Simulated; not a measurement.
Reactions of Ge₂H₈Si (`[GeH3][SiH2][GeH3]`).

Gas-phase electronic energies from the program, PBE0-D4/def2-TZVP geometries. CCSD(T)/CBS is the MP2 limit (def2-TZVPP, def2-QZVPP) plus CCSD(T) − MP2 in def2-TZVPP, frozen cores. This one scheme is used for every species, atoms too. DFT in def2-TZVPP. Open shells (•) are unrestricted, without spin–orbit coupling. Spin–orbit coupling would lower the free atoms: a little for Si; clearly for Ge. For Ga, Ge, Se outer-core shells are correlated without core-valence functions, so the limit isn't a true one: a few kJ/mol of doubt a bond, and 10 to 20 or more in all where bonds break to atoms. Scalar relativity is left out up to krypton. Each species was taken in one conformer, which may not be the lowest. Close contacts that the SMILES don't draw, and that count in the energies: Ga···O 2.32 Å in `C[CH](O)[GaH2]`; O···Ga 2.40 Å in `C[CH]([GaH2])O[SiH2][GeH3]`.

```tsv
reaction	CCSD/CBS(def2) (kcal/mol)	PBE-D4 (kcal/mol)	PBE0-D4 (kcal/mol)	MP2/CBS(def2) (kcal/mol)	CCSD(T)/CBS(def2) (kcal/mol)
`[GeH3][SiH2][GeH3]` + NH₃ → `N[SiH2][GeH3]` + GeH₄	-3.7	-0.5	-1.4	-3.8	-3.1
`[GeH3][SiH2][GeH3]` → `[GeH3][GeH3]` + `[SiH2]`	57.2	61.7	63.1	62.4	58.6
`[GeH3][SiH2][GeH3]` + `C[SiH](F)F` → `C[Si](F)(F)[GeH3]` + `[SiH3][GeH3]`	4.5	3.4	4.0	5.2	4.6
`[GeH3][SiH2][GeH3]` + `[GeH3][SeH]` → `[GeH3][Se][GeH3]` + `[SiH3][GeH3]`	-9.7	-7.6	-8.3	-11.2	-9.6
`[GeH3][SiH2][GeH3]` + `[SiH3][SiH3]` → `[SiH3][SiH2][SiH2][GeH3]` + GeH₄	2.4	0.7	0.9	2.2	1.9
`[GeH3][SiH2][GeH3]` + `BO` → `B[O][GeH3]` + `[SiH3][GeH3]`	0.1	3.8	3.2	0.2	0.6
`[GeH3][SiH2][GeH3]` → 2 Ge• + 8 H• + Si•	698.4	686.9	688.6	688.1	704.2
`[GeH3][SiH2][GeH3]` + H₂O → `O[SiH2][GeH3]` + GeH₄	-13.0	-9.4	-10.2	-12.8	-12.2
`[GeH3][SiH2][GeH3]` + `C[CH](O)[GaH2]` → `C[CH]([GaH2])O[SiH2][GeH3]` + GeH₄	-15.1	-9.8	-11.5	-15.5	-14.5
`[GeH3][SiH2][GeH3]` + HCl → `Cl[SiH2][GeH3]` + GeH₄	-16.3	-13.8	-14.6	-17.2	-15.8
```

Largest T1 diagnostic: 0.014, for `[SiH2]`.

Wall-clock times of runs on species here (2 to 17 atoms): PBE-D4/def2-TZVPP single point (21 runs), 0.25 to 8.5 s each on 2 to 8 threads, plus one NVIDIA H100 GPU for one of the runs; PBE0-D4/def2-TZVP vibrational analysis (19 runs), 0.8 s to 3.3 min each on 2 to 8 threads, plus one NVIDIA H100 GPU for one of the runs. They ran on various AMD EPYC, Arm Neoverse and Intel Xeon processors (where recorded). Some hosts and some GPUs were shared with other jobs. The program was a development build.
